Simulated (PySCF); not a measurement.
Correlation energy of Rn (radon, neutral)

[Xe] 4f14 5d10 6s1 6p6 7p1, high-spin 3P determinant (an excited configuration). All numbers are calculated (PySCF 2.14, the spin-free X2C one-electron Hamiltonian (Gaussian nucleus), in aug-cc-pwCVTZ-DK3 with one added diffuse shell each of s, d, f type (12s10p9d6f1g, 138 functions)). Frozen: [Xe] 4f14 5d10; 8 electrons correlated.

MP2 pair energies summed by pair of shells (mhartree):

| pair | energy | share (%) |
| --- | --- | --- |
| 6p-6p | -156.32 | 86.1 |
| 6s-6p | -18.04 | 9.9 |
| 6p-7p | -6.99 | 3.8 |
| 6s-7p | -0.11 | 0.1 |

Total MP2 correlation energy: -181.46 mhartree.

Same-spin part -33.13 and opposite-spin part -148.33 mhartree; SCS-MP2 scales them by 1/3 and 6/5 to -189.04 mhartree.
